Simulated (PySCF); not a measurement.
Dipole moment (D) of eight silicon and germanium compounds: PBE beside M06-2X, computed with PySCF for isolated molecules in the bases named; differences from unrounded values. The eight are the first of their class met in an unordered collection, after screening for sound electronic states; none was chosen by its value, except that the dipole had to exceed 0.05 D. Each molecule has one DFT geometry for both levels.

```
molecule                                                   basis  M06-2X   PBE  difference
-----------------------------------------------------  ---------  ------  ----  ----------
Si(H)(F)(Br)(vinyl) (C2H4BrFSi), SMILES C=C[SiH](F)Br  def2-TZVP    2.25  2.08       -0.17
C2H9FOSi2, SMILES CO[Si@H](F)[SiH2]C                   def2-TZVP    1.28  1.25       -0.03
CH₇ClOSi₃, SMILES Cl[Si@@H]1OC[SiH2][SiH2]1            def2-TZVP    1.67  1.31       -0.36
Si(F)3(vinyl) (C₂H₃F₃Si), SMILES C=C[Si](F)(F)F        def2-TZVP    2.92  2.71       -0.20
BGeH₅O₂S, SMILES OB(O)[S][GeH3]                        def2-TZVP    2.36  2.04       -0.32
C2H8F2Si2, SMILES FC(F)C([SiH3])[SiH3]                 def2-TZVP    2.04  1.81       -0.23
C₃H₉FOSi, SMILES CC(C)(F)[SiH2]O                       def2-TZVP    1.83  1.68       -0.14
C₂H₈FNSi, SMILES C[C@@H](N)[SiH2]F                     def2-TZVP    2.14  2.08       -0.07
```

PBE lies below M06-2X in 8 and above it in 0 of the eight; the mean signed difference is -0.19 and the largest -0.36 D.
